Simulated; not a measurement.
Reactions of `FC1([SiH3])O[SiH2]1`.

Calculated with an electronic-structure code (gas phase, PBE0-D4/def2-TZVP geometries, no zero-point term in ΔE). CCSD(T)/CBS adds triple-zeta CCSD(T) − MP2 to the extrapolated MP2 energy (def2 sets, frozen cores). This one scheme is used for every species. Functionals use def2-TZVPP. def2 core potentials past Kr. For Br, Cd, Ga, Se outer-core shells are correlated without core-valence functions, which leaves a few kJ/mol of doubt a bond. Scalar relativity is left out up to krypton. One conformer a species, not always the lowest.

```
                                                                                reaction  CCSD/CBS(def2) (kJ/mol)  HF/CBS(def2) (kJ/mol)  PBE0-D4 (kJ/mol)  MP2/CBS(def2) (kJ/mol)
`FC1([SiH3])O[SiH2]1` + `[OH][Ga]([OH])[Br]` → `[OH][Ga]([Br])[O][SiH3]` + `FC1O[SiH2]1`                     -114                   -141              -102                    -112
            `FC1([SiH3])O[SiH2]1` + `[OH][Cd][Cl]` → `[SiH3][O][Cd][Cl]` + `FC1O[SiH2]1`                     -121                   -153              -110                    -118
                      `FC1([SiH3])O[SiH2]1` + `CC[SeH]` → `CC[Se][SiH3]` + `FC1O[SiH2]1`                      -73                    -77               -74                     -77
                     `FC1([SiH3])O[SiH2]1` + `FC(F)F` → `FC(F)(F)[SiH3]` + `FC1O[SiH2]1`                       22                     20                22                      26
      `FC1([SiH3])O[SiH2]1` + `[SiH3][GaH][SH]` → `[SiH3][S][GaH][SiH3]` + `FC1O[SiH2]1`                      -73                    -79               -73                     -78
                                  `FC1([SiH3])O[SiH2]1` + HCl → `FC1(Cl)O[SiH2]1` + SiH₄                       43                     33                36                      40
                       `FC1([SiH3])O[SiH2]1` + `CB1CN1` → `CB1CN1[SiH3]` + `FC1O[SiH2]1`                      -87                   -107               -79                     -88
```

(1) Give the CCSD(T)/CBS values in the same order. (Estimate.)

Largest T1 diagnostic: 0.015, for `FC1([SiH3])O[SiH2]1`.

Results:

(1) Computed: -110, -116, -71, 23, -72, 42, -84 kJ/mol.

Wall-clock times of runs on species here (2 to 13 atoms): PBE0-D4/def2-TZVPP single point (17 runs), 0.2 to 8.5 s each on 2 to 4 threads; PBE0-D4/def2-TZVP relaxation (17 runs), 0.65 to 79 s each on 2 to 4 threads, plus one NVIDIA H100 GPU for one of the runs; CCSD(T)/def2-TZVPP single point (17 runs), 0.25 s to 3.5 min each on 2 to 4 threads, plus one NVIDIA H100 GPU for one of the runs; PBE0-D4/def2-TZVP vibrational analysis (15 runs), 1.5 s to 3.2 min each on 2 to 4 threads, plus one NVIDIA H100 GPU for one of the runs. They ran on various AMD EPYC, Arm Neoverse and Intel Xeon processors (where recorded). Some hosts and some GPUs were shared, and the program was a development build.
